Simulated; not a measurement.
The numbers below are computed, except where a source is named.
Ne V, 6 electrons, occupied as 1s1.75 2s2 2p2 3p0.25 (fractional occupations, a model configuration).

Level of theory: scalar-relativistic Kohn-Sham, r2SCAN, spin-polarised, spherical densities, finite nucleus; open shells are filled with parallel spins first; meta-GGA in the generalised Kohn-Sham scheme; Fermi nuclear charge, rms radius 3.0055 fm (a radial shooting solver on a logarithmic mesh with Libxc functionals).

Energy parts (eV):
| part | energy |
|---|---|
| total | -3054.415 |
| kinetic | 3057.078 |
| electron-nucleus | -6759.306 |
| Hartree | 889.106 |
| exchange-correlation | -241.294 |

Orbitals (lengths in bohr, moments of r in powers of bohr; r(max) is where P^2 peaks; r(90%) holds 90 % of the orbital's charge):
orbital	occ.	eigenvalue (eV)	r(max)	r(90%)	<r^2>	<r^4>
1s up	1	-992.2122	0.1020	0.279	0.03287	0.002809
1s down	0.75	-978.3144	0.1021	0.278	0.03273	0.002779
2s up	1	-142.3633	0.6146	1.15	0.6448	0.7228
2s down	1	-133.1952	0.6272	1.18	0.6810	0.8108
2p up	2	-120.0694	0.5195	1.11	0.5636	0.6405
2p down	0	-109.4005	0.5414	1.16	0.6133	0.7587
3p up	0.25	-37.7419	1.959	3.18	5.306	42.73

The highest occupied level is 3p up at -37.742 eV. The configuration is held as typed, so some empty levels lie below it. The density falls to 0.001 e/bohr^3 at r = 2.69 bohr. Spin moment in Bohr magnetons: 2.5. Summed over all electrons, <r^2> = 3.837 bohr^2, which gives a Langevin (diamagnetic) susceptibility term of -3.04 x 10^-6 cm^3/mol. The spin density at the nucleus is 79.92 e/bohr^3 (1s 77.78, 2s 2.14).

Time and hardware: the calculation behind this needed 0.15 s of wall time on one thread (processor not recorded).
